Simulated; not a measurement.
A set of 12 reactions (group exchange), with CCSD(T)/CBS values in kJ/mol:

```json
{"reaction": "`C=C[SiH2][S][AlH2]` + `[F][GeH2][SiH3]` → `[F][GeH]([AlH2])[SiH3]` + `C=C[SiH2]S`", "ΔE": "101.2"}
{"reaction": "`C[O][Al]([OH])[Br]` + CH₄ → `C[O][Al]([CH3])[OH]` + HBr", "ΔE": "165.0"}
{"reaction": "`F[CH]([GeH3])Br` + BH₃ → `B[CH]([GeH3])Br` + H–F", "ΔE": "-134.9"}
{"reaction": "`C[O][AlH][F]` + `NCN[SiH2]N` → `N[SiH2][NH][AlH][F]` + `COCN`", "ΔE": "20.2"}
{"reaction": "`[F][Ti]([F])([F])[Br]` + `C/C=C/C` → `[CH3][Ti]([F])([F])[F]` + `C/C=C/Br`", "ΔE": "174.5"}
{"reaction": "`CS[SiH2]O[SiH3]` + `C[S][AlH2]` → `[AlH2][SiH2]O[SiH3]` + `CSSC`", "ΔE": "209.6"}
{"reaction": "`N[SiH](F)[SiH2]O` + `C1CCC1` → `O[SiH2][SiH2]F` + `NC1CCC1`", "ΔE": "127.8"}
{"reaction": "`N[CH2][SnH3]` + `[SnH4]` → `[SnH3][SnH3]` + CH₃NH₂", "ΔE": "-101.2"}
{"reaction": "`PB1C[SiH2]1` + `O[SiH2][SiH3]` → `O[SiH]([SiH3])P` + `B1C[SiH2]1`", "ΔE": "1.4"}
{"reaction": "`C[O][Al]([OH])[SH]` + CH₄ → `C[O][Al]([CH3])[OH]` + H₂S", "ΔE": "109.9"}
{"reaction": "`C[CH](C)[Ge][NH2]` + `[SH][GeH]([Cl])[Cl]` → `[CH3][Ge]([SH])([Cl])[Cl]` + `C[CH2][Ge][NH2]`", "ΔE": "-54.5"}
{"reaction": "`C/C(Cl)=[CH]\\[AlH2]` + `O=C/C=C\\O` → `O=C/C=[CH]/[AlH2]` + `C/C(Cl)=C\\O`", "ΔE": "70.9"}
```

Program: an electronic-structure code. Geometries: PBE0-D4/def2-TZVP. ΔE: electronic, gas phase. CCSD(T)/CBS adds triple-zeta CCSD(T) − MP2 to the extrapolated MP2 energy (def2 sets, frozen cores). This one scheme is used for every species. Double bonds are as drawn, so ΔE can hold a change between cis and trans. Functionals use def2-TZVPP. B3LYP here is the variant with VWN-RPA as its local correlation; programs differ in this. Elements past krypton have def2 core potentials. For Br, Ge, Sn, Ti outer-core shells are correlated without core-valence functions, which leaves a few kJ/mol of doubt a bond. Scalar relativity is left out up to krypton. One conformer a species, not always the lowest.

Give the mean, mean absolute and largest difference (level minus CCSD(T)/CBS, kJ/mol) for: PBE-D4, r2SCAN-D4, PBE0-D4, B3LYP-D4, ωB97X-V, ωB97M-V, PBE, r2SCAN, PBE0, HF/def2-TZVPP, MP2/def2-TZVPP, CCSD/def2-TZVPP, HF/def2-QZVPP, SCS-MP2/def2-QZVPP. (Best estimate.)

Computed: 
```
             level  mean  mean absolute  largest
            PBE-D4   0.0            8.1     24.4
         r2SCAN-D4   4.8            6.2     25.1
           PBE0-D4   0.8            4.8     16.4
          B3LYP-D4   2.2            5.2     18.3
           ωB97X-V   2.2            4.8     20.8
           ωB97M-V   1.7            3.4     13.1
               PBE  -0.7            9.0    -24.2
            r2SCAN   4.7            6.4     24.7
              PBE0   0.2            5.9    -14.9
     HF/def2-TZVPP   4.8            8.9     35.4
    MP2/def2-TZVPP   3.7            5.5     11.5
   CCSD/def2-TZVPP   0.1            3.2      8.1
     HF/def2-QZVPP   4.7            8.8     35.6
SCS-MP2/def2-QZVPP   2.1            2.8      5.3
```

The largest T1 diagnostic in the set is 0.022, for `[CH3][Ti]([F])([F])[F]` (customary mark 0.02).

CCSD(T)/CBS is a level of theory with its own doubt, and the functionals carry their triple-zeta basis error, so these figures describe this set and don't rank the functionals.

Wall-clock times of runs on species here (2 to 14 atoms): PBE-D4/def2-TZVPP single point (46 runs), 0.2 to 8 s each on 2 to 8 threads, plus one NVIDIA H100 GPU for one of the runs; B3LYP-D4/def2-TZVPP single point (46 runs), 0.25 to 15 s each on 2 to 8 threads, plus one NVIDIA H100 GPU for one of the runs; B97M-V/def2-TZVPP single point (33 runs), 0.45 to 25 s each on 2 to 8 threads; wB97M-V/def2-TZVPP single point (46 runs), 0.55 to 32 s each on 2 to 8 threads, plus one NVIDIA H100 GPU for one of the runs; PBE0-D4/def2-TZVP relaxation (46 runs), 0.6 s to 3.6 min each on 2 to 8 threads, plus one NVIDIA H100 GPU for 3 of the runs; PBE0-D4/def2-TZVP vibrational analysis (33 runs), 1.2 s to 9.3 min each on 2 to 8 threads, plus one NVIDIA H100 GPU for one of the runs. They ran on various AMD EPYC, Arm Neoverse and Intel Xeon processors (where recorded). Some hosts and some GPUs were shared, and the program was a development build.
